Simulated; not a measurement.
Pm3+, configuration [Kr] 4d10 4f4 5p6 6p2 (not the ground configuration). All-electron calculation, Dirac Kohn-Sham, LDA (Slater exchange, Perdew-Wang correlation), spin-unpolarised, spherical densities, finite nucleus; open shells fill j = l - 1/2 first; Fermi nuclear charge, rms radius 4.962 fm. Program: a radial shooting solver on a logarithmic mesh with Libxc functionals.

Spin-orbit splittings of the eigenvalues, e(l+1/2) - e(l-1/2), with zeta = 2 splitting/(2l+1) and mean radii in bohr:

[
 {"shell": "2p", "occ.": "6", "splitting (eV)": "559.5", "zeta (eV)": "373.0", "<r> j=l-1/2": "0.08248", "<r> j=l+1/2": "0.08899"},
 {"shell": "3p", "occ.": "6", "splitting (eV)": "112.5", "zeta (eV)": "74.97", "<r> j=l-1/2": "0.2500", "<r> j=l+1/2": "0.2626"},
 {"shell": "3d", "occ.": "10", "splitting (eV)": "24.39", "zeta (eV)": "9.758", "<r> j=l-1/2": "0.2340", "<r> j=l+1/2": "0.2379"},
 {"shell": "4p", "occ.": "6", "splitting (eV)": "24.82", "zeta (eV)": "16.55", "<r> j=l-1/2": "0.6069", "<r> j=l+1/2": "0.6354"},
 {"shell": "4d", "occ.": "10", "splitting (eV)": "4.442", "zeta (eV)": "1.777", "<r> j=l-1/2": "0.6782", "<r> j=l+1/2": "0.6882"},
 {"shell": "4f", "occ.": "4", "splitting (eV)": "0.5628", "zeta (eV)": "0.1608", "<r> j=l-1/2": "0.8844", "<r> j=l+1/2": "0.8919"},
 {"shell": "5p", "occ.": "6", "splitting (eV)": "4.178", "zeta (eV)": "2.786", "<r> j=l-1/2": "1.495", "<r> j=l+1/2": "1.564"},
 {"shell": "6p", "occ.": "2", "splitting (eV)": "0.8866", "zeta (eV)": "0.5911", "<r> j=l-1/2": "3.361", "<r> j=l+1/2": "3.479"}
]

Cost: the calculation behind this took 0.2 s (wall time) on one thread (processor not recorded).
